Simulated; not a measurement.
Xe21+, configuration [Ar] 3d10 4s2 4p3. Calculated with a radial shooting solver on a logarithmic mesh with Libxc functionals: scalar-relativistic Kohn-Sham, LDA (Slater exchange, Perdew-Wang correlation), spin-polarised, spherical densities, finite nucleus; open shells are filled with parallel spins first (spin-orbit coupling, left out, can overturn this in heavy ions); Fermi nuclear charge, rms radius 4.7859 fm.

Unscreened Slater integrals over Kohn-Sham orbitals (eV). They are taken over the spin-up orbitals. Empty in this configuration: 4d.

| integral | value |
|---|---|
| F0(4p,4p) | 36.642 |
| F2(4p,4p) | 19.283 |
| F0(4p,4s) | 37.169 |
| G1(4p,4s) | 25.324 |
| F0(4p,3d) | 46.604 |
| F2(4p,3d) | 12.906 |
| G1(4p,3d) | 4.2579 |
| G3(4p,3d) | 4.2473 |
| F0(4p,3p) | 45.961 |
| F2(4p,3p) | 13.707 |
| G0(4p,3p) | 3.6853 |
| G2(4p,3p) | 4.4548 |
| F0(4p,4d) | 36.129 |
| F2(4p,4d) | 18.699 |
| G1(4p,4d) | 23.525 |
| G3(4p,4d) | 15.004 |
| F0(4s,4s) | 37.738 |
| F0(4s,3d) | 47.541 |
| G2(4s,3d) | 4.3769 |
| F0(4s,3p) | 46.887 |
| G1(4s,3p) | 4.5345 |
| F0(4s,4d) | 36.638 |
| G2(4s,4d) | 18.483 |
| F0(3d,3d) | 89.575 |
| F2(3d,3d) | 45.182 |
| F4(3d,3d) | 28.954 |
| F0(3d,3p) | 84.465 |
| F2(3d,3p) | 40.791 |
| G1(3d,3p) | 45.816 |
| G3(3d,3p) | 29.805 |
| F0(3d,4d) | 46.126 |
| F2(3d,4d) | 12.823 |
| F4(3d,4d) | 6.3360 |
| G0(3d,4d) | 4.2557 |
| G2(3d,4d) | 5.2474 |
| G4(3d,4d) | 4.0877 |
| F0(3p,3p) | 81.407 |
| F2(3p,3p) | 40.990 |
| F0(3p,4d) | 45.184 |
| F2(3p,4d) | 12.858 |
| G1(3p,4d) | 3.0225 |
| G3(3p,4d) | 3.2157 |
| F0(4d,4d) | 35.705 |
| F2(4d,4d) | 18.343 |
| F4(4d,4d) | 12.499 |

Derived for the open shells (J is the average intra-shell exchange parameter used in DFT+U). 4p: J = F2/5 = 3.857 eV.

Timing: the run behind this took 0.16 s of wall time on one thread (processor not recorded).
